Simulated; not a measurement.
Compare A (`BC1(O)CC1`) with its isomer B (`B/C=C/CO`).

Calculated with an electronic-structure code (gas phase, PBE0-D4/def2-TZVP geometries, no zero-point term in ΔE). CCSD(T)/CBS is the MP2 limit (def2-TZVPP, def2-QZVPP) plus CCSD(T) − MP2 in def2-TZVPP, frozen cores. DFT in def2-TZVPP. B3LYP here is the variant with VWN-RPA as its local correlation; programs differ in this. Each species was taken in one conformer, which may not be the lowest.

Question: Which is lower in electronic energy at CCSD(T)/CBS, and by how much? (Estimate.)

Answer: Computed: B, by 23.1 kJ/mol.

Question: Give E(B) − E(A) in kJ/mol with CCSD/def2-TZVPP, MP2/def2-TZVPP, PBE-D4, B3LYP-D4, PBE0-D4, B2PLYP, ωB97M-V. (An estimate is asked.)

Answer: The calculation gave: CCSD/def2-TZVPP -29.3, MP2/def2-TZVPP -7.2, PBE-D4 -1.5, B3LYP-D4 -35.7, PBE0-D4 -2.7, B2PLYP -31.2, ωB97M-V -12.8. None reverses the order clearly.

Largest T1 diagnostic: 0.011.

In def2-TZVPP, CCSD(T) changes the Hartree–Fock value by +53.0 kJ/mol (the triples alone add +6.7 kJ/mol) and MP2 changes it by +68.3 kJ/mol. The D4 term adds +3.9 kJ/mol with B3LYP and +1.8 kJ/mol with PBE0; it sums over pairs of atoms, weighted by their polarisabilities, and B3LYP, whose exchange is more repulsive, gets the larger term.

Wall times of runs on species here (12 atoms): PBE-D4/def2-TZVPP single point (2 runs), 1.8 to 2.4 s each; B97M-V/def2-TZVPP single point, 7 s; MP2/def2-QZVPP single point (2 runs), 18 to 23 s each; CCSD(T)/def2-TZVPP single point (2 runs), 1.9 to 2.2 min each. They ran on 4 threads of Arm Neoverse V1 (where recorded). Some hosts were shared, so the times are rough. The program was a development build.
